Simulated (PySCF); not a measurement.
# Bond curve of PaC

Set-up: basis Pa ANO-RCC-VDZP, C ANO-RCC-VDZP; spin-free X2C with a Gaussian nucleus; PySCF 2.14. Energies in eV from Pa (5f2 6d1 7s2) + C in their ground configurations at the same level. State: quartet, about 1.6 electrons in the 5f shell (Mulliken), real f orbitals that mix terms.

All columns are PBE0. A positive dipole means Pa(−)C(+).

```csv
R (Å),E (eV),μ (D),Mulliken charge on Pa (basis-dependent),HOMO (eV),LUMO (eV),Mayer bond order,⟨S²⟩
1.690,-4.785,-3.12,0.24,-4.43,-2.50,3.36,3.76
1.765,-5.342,-3.55,0.24,-4.55,-2.40,3.31,3.76
1.822,-5.548,-3.96,0.25,-4.62,-2.33,3.27,3.76
1.878,-5.605,-4.35,0.25,-4.69,-2.33,3.22,3.77
1.934,-5.545,-4.72,0.26,-4.75,-2.37,3.18,3.77
2.010,-5.324,-5.17,0.27,-4.81,-2.47,3.13,3.76
2.103,-4.887,-5.63,0.28,-4.78,-2.62,3.05,3.76
2.216,-4.217,-6.03,0.30,-4.54,-2.75,2.96,3.77
```

A fit through these points gives, at Re = 1.875 Å, μ = -4.33 D and dμ/dR = -6.79 D/Å; the reduced mass is 11.41 u.

Problem. How strong is the fundamental in the double-harmonic approximation, I = 42.26·(dμ/dR)²/μred km/mol?

Solution. I = 42.26·(-6.79)²/11.41 = 171 km/mol at PBE0.

These are scalar-relativistic numbers at best; spin–orbit coupling would shift them, the dissociation energy most. With d or f electrons several states lie close, and the lowest PBE0 determinant need not be the measured ground state.
